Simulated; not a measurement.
Consider the ligand exchange at a Ga–C bond: `[SiH3]C[CH2][GaH2]` + HI → `[GaH2][I]` + `CC[SiH3]`.

Program: an electronic-structure code. Geometries: PBE0-D4/def2-TZVP. ΔE: electronic, gas phase. CCSD(T)/CBS adds triple-zeta CCSD(T) − MP2 to the extrapolated MP2 energy (def2 sets, frozen cores). Functionals use def2-TZVPP. HSE06 is defined as in plane-wave codes. Elements past krypton have def2 core potentials. For Ga, I outer-core shells are correlated without core-valence functions, which leaves a few kJ/mol of doubt a bond. Scalar relativity is left out up to krypton. Each species was taken in one conformer, which may not be the lowest.

`[SiH3]C[CH2][GaH2]`:

Z-matrix (Å, degrees):
```
Si
C 1 1.866
H 1 1.520 2 104.1
H 1 1.486 2 112.4 3 113.7
H 1 1.486 2 117.2 3 -117.8
C 2 1.536 1 105.9 3 -45.1
H 2 1.096 1 107.8 3 73.2
H 2 1.095 1 112.3 3 -169.4
Ga 6 1.998 2 108.2 1 50.9
H 6 1.095 2 111.2 1 172.0
H 6 1.094 2 110.7 1 -69.6
H 9 1.577 6 116.7 2 55.5
H 9 1.572 6 122.9 2 -131.0
```

HI:

Cartesian coordinates in Å:
```
I 0.550 -0.146 0.569
H -0.550 0.146 -0.569
```

`[GaH2][I]`:

Z-matrix (Å, degrees):
```
Ga
I 1 2.491
H 1 1.558 2 115.9
H 1 1.558 2 115.9 3 -180.0
```

`CC[SiH3]`:

Z-matrix (Å, degrees):
```
C
C 1 1.526
H 1 1.093 2 111.4
H 1 1.093 2 111.6 3 120.1
H 1 1.093 2 111.4 3 -119.8
Si 2 1.876 1 113.4 3 59.9
H 2 1.095 1 110.5 3 -178.6
H 2 1.095 1 110.5 3 -61.7
H 6 1.489 2 110.4 1 -59.6
H 6 1.489 2 110.4 1 59.7
H 6 1.489 2 111.1 1 -180.0
```

```json
{"level": "revPBE-D4", "ΔE (kJ/mol)": "-148.8"}
{"level": "HSE06-D4", "ΔE (kJ/mol)": "-158.6"}
{"level": "r2SCAN", "ΔE (kJ/mol)": "-160.4"}
{"level": "HF/CBS(def2)", "ΔE (kJ/mol)": "-198.4"}
```

(1) What does CCSD(T)/CBS give? (Best estimate.)

Largest T1 diagnostic among the species: 0.012.

Answers

(1) The program gave: -154.1 kJ/mol. The listed levels differ from it by 5.3, -4.5, -6.3, -44.3 kJ/mol.

From r2SCAN to r2SCAN0 (25 % exact exchange), in def2-TZVPP and without D4, ΔE moves by −5.0 kJ/mol. At CCSD(T), def2-SVP lies −11.5 kJ/mol from the extrapolated value and def2-TZVPP +2.9 kJ/mol.

CCSD(T)/CBS has its own doubt, a few kJ/mol and more with outer-core shells, so smaller differences from it don't rank the levels.

Wall-clock times of runs on species here (2 to 13 atoms): revPBE-D4/def2-TZVPP single point (4 runs), 0.3 to 3 s each on 2 to 4 threads; PBE0-D4/def2-TZVPP single point (4 runs), 0.35 to 4.8 s each on 2 to 4 threads; CCSD(T)/def2-SVP single point (4 runs), 0.35 to 10 s each on 2 to 4 threads; HSE06-D4/def2-TZVPP single point (2 runs), 1.6 to 3 s each on 2 threads; CCSD(T)/def2-TZVPP single point (4 runs), 0.8 s to 4.9 min each on 2 to 4 threads; PBE0-D4/def2-TZVP vibrational analysis (4 runs), 3.6 s to 3.8 min each on 2 to 4 threads. The processor was Arm Neoverse V1 (where recorded). Some hosts were shared, so the times are rough. The program was a development build.
